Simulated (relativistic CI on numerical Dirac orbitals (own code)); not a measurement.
Slater and spin-orbit integrals, Pu⁶⁶⁺

Method of calculation: Dirac-Coulomb-Breit CI, orbitals from a KLI potential per configuration, model QED (radiative potential, 1s self-energy scaled to tabulated hydrogen-like ionisation energies), unscaled Slater integrals (own radial code, finite nucleus).

Slater integrals F^k, G^k are unscaled and averaged over j, outside the closed core [Ne]; ζ comes from projecting the Hamiltonian with its Breit term on Σ l·s of the shell.

- 3s²3p⁶3d⁹4s: ζ(3d) = 673180, G^2(3d,4s) = 88842 cm⁻¹; <r>(3d) = 0.1294, <r^2>(3d) = 0.01944, <r>(4s) = 0.2729, <r^2>(4s) = 0.08414 (bohr units).
- 3s²3p⁶3d⁹4p: ζ(3d) = 673300, F^2(3d,4p) = 264690, G^1(3d,4p) = 84634, G^3(3d,4p) = 86480, ζ(4p) = 1.9881e+06 cm⁻¹; <r>(3d) = 0.1294, <r^2>(3d) = 0.01944, <r>(4p) = 0.2828, <r^2>(4p) = 0.09102 (bohr units).
- 3s²3p⁶3d⁹4d: ζ(3d) = 673110, F^2(3d,4d) = 283260, F^4(3d,4d) = 146100, G^0(3d,4d) = 87619, G^2(3d,4d) = 114450, G^4(3d,4d) = 91226, ζ(4d) = 243220 cm⁻¹; <r>(3d) = 0.1294, <r^2>(3d) = 0.01945, <r>(4d) = 0.2788, <r^2>(4d) = 0.08915 (bohr units).

Averages of the first 10 configurations, taken without configuration mixing, which lowers the lowest level and can move excited configurations by several eV; other configurations of the list can lie among them:

```tsv
Configuration	Parity	States	Average energy above the lowest level (eV)
3s²3p⁶3d¹⁰	even	1	0.4
3s²3p⁶3d⁹4s	even	20	2907.5
3s²3p⁶3d⁹4p	odd	60	3304.5
3s²3p⁶3d⁹4d	even	100	3687.4
3s²3p⁵3d¹⁰4s	odd	12	3916.3
3s²3p⁶3d⁹4f	odd	140	3952.0
3s²3p⁵3d¹⁰4p	even	36	4313.7
3s²3p⁶3d⁸4s²	even	45	5864.5
3s²3p⁶3d⁸4s4p	odd	540	6252.7
3s²3p⁵3d¹⁰4d	odd	60	4695.6
```

The run behind this took 0.95 s of wall time on one thread (processor not recorded).
